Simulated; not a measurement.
Task: Species: the astatine ion At39+. Configuration: [Kr] 4d10 (the NIST ground configuration). Calculated with a radial shooting solver on a logarithmic mesh with Libxc functionals: scalar-relativistic Kohn-Sham, LDA (Slater exchange, Perdew-Wang correlation), spin-polarised, spherical densities, point nucleus. Some entries of the table are withheld. Estimate them.

| orbital | occ. | eigenvalue (Ry) | r(max) (bohr) | <r> (bohr) |
|---|---|---|---|---|
| 1s | 2 | -7166.793 | 0.009299 | 0.01529 |
| 2s | 2 | (1) | 0.05434 | 0.06433 |
| 2p | 6 | -1207.399 | 0.04557 | 0.05886 |
| 3s | 2 | -431.8228 | 0.1531 | 0.1651 |
| 3p | 6 | -377.5054 | 0.1539 | 0.1674 |
| 3d | 10 | -325.2363 | (2) | 0.1516 |
| 4s | 2 | -181.8342 | 0.3318 | (3) |
| 4p | 6 | -162.5085 | 0.3470 | 0.3574 |
| 4d | 10 | -142.1318 | 0.3435 | 0.3590 |
| 5s | 0 | -98.59567 | 0.6156 | (4) |
| 5p | 0 | -90.29984 | 0.6497 | 0.6373 |

Result: 
(1) 2s eigenvalue (Ry): -1398.397
(2) 3d r(max) (bohr): 0.1254
(3) 4s <r> (bohr): 0.3415
(4) 5s <r> (bohr): 0.6062

Time and hardware: the run behind this took 0.3 s on one thread (processor not recorded).
